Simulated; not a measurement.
Program: an electronic-structure code. Geometries: PBE0-D4/def2-TZVP. ΔE: electronic, gas phase. CCSD(T)/CBS is the MP2 limit (def2-TZVPP, def2-QZVPP) plus CCSD(T) − MP2 in def2-TZVPP, frozen cores. Functionals use def2-TZVPP. B3LYP here is the variant with VWN-RPA as its local correlation; programs differ in this. For Ga outer-core shells are correlated without core-valence functions, which leaves a few kJ/mol of doubt a bond. Scalar relativity is left out up to krypton. One conformer a species, not always the lowest.

Consider the cleavage of the B–Ga bond: `[CH3][Ga]([CH3])[BH]Cl` + `OC(F)(F)F` → `FC(F)(F)OBCl` + `[CH3][GaH][CH3]`.

```json
{"species": "`[CH3][Ga]([CH3])[BH]Cl`", "B3LYP energy (Eh)": "-2490.47839"}
{"species": "`OC(F)(F)F`", "B3LYP energy (Eh)": "-413.66231"}
{"species": "`FC(F)(F)OBCl`", "B3LYP energy (Eh)": "-898.82914"}
{"species": "`[CH3][GaH][CH3]`", "B3LYP energy (Eh)": "-2005.36362"}
```

(1) Work out ΔE.

Largest T1 diagnostic among the species: 0.012.

Results:

(1) ΔE = (-898.82914) + (-2005.36362) − (-2490.47839) − (-413.66231) = -0.05206 Eh = -1.42 eV. CCSD(T)/CBS gives -1.35 eV.

In def2-TZVPP, CCSD(T) changes the Hartree–Fock value by +0.18 eV (the triples alone add +0.02 eV) and MP2 changes it by +0.16 eV. From PBE to PBE0 (25 % exact exchange), in def2-TZVPP and without D4, ΔE moves by −0.05 eV.

Wall times of runs on species here (6 to 12 atoms): PBE0-D4/def2-TZVPP single point (4 runs), 1.6 to 4.7 s each; PBE0-D4/def2-TZVP vibrational analysis (3 runs), 60 s to 3.9 min each. They ran on 2 to 4 threads of AMD EPYC 7R13 (where recorded). Some hosts were shared, and the program was a development build.
